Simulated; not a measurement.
Exchange energies: the exact (Fock) value of the Kohn-Sham orbitals and density-functional approximations, in hartree. Species: Bk32+ [Kr] 4d10 4f14 5s2 5p3; Sn2+ [Kr] 4d10 5s2; Ga+ [Ar] 3d10 4s2. All-electron calculation, non-relativistic Kohn-Sham, exchange-only B88, spin-polarised, spherical densities, point nucleus. Program: a radial shooting solver on a logarithmic mesh with Libxc functionals. Every spin shell is full or empty, so the densities are truly spherical. Functionals are evaluated on that one density, not self-consistently.

functional,Bk32+,Sn2+,Ga+
exact,-434.049,-158.228,-73.1432
LDA,-417.63,-150.56,-69.026
PBE,-432.35,-157.58,-73.049
PBEsol,-426.22,-154.66,-71.398
PW86,-432.07,-157.95,-73.461
OPTX,-442.72,-160.20,-73.874
WC,-431.11,-156.88,-72.588
SOGGA,-426.18,-154.64,-71.384
B86b,-433.80,-158.25,-73.418
G96,-435.88,-158.80,-73.571
APBE,-434.82,-158.74,-73.703
TPSS,-431.85,-157.80,-73.316
MS2,-430.86,-157.32,-73.045
Tao-Mo,-430.17,-156.97,-72.893
TASK,-426.43,-154.70,-71.361
MVS,-433.98,-158.35,-73.279

Timing: 3 timed runs behind this took 0.2 to 0.27 s of wall time each, on one thread (processor not recorded).
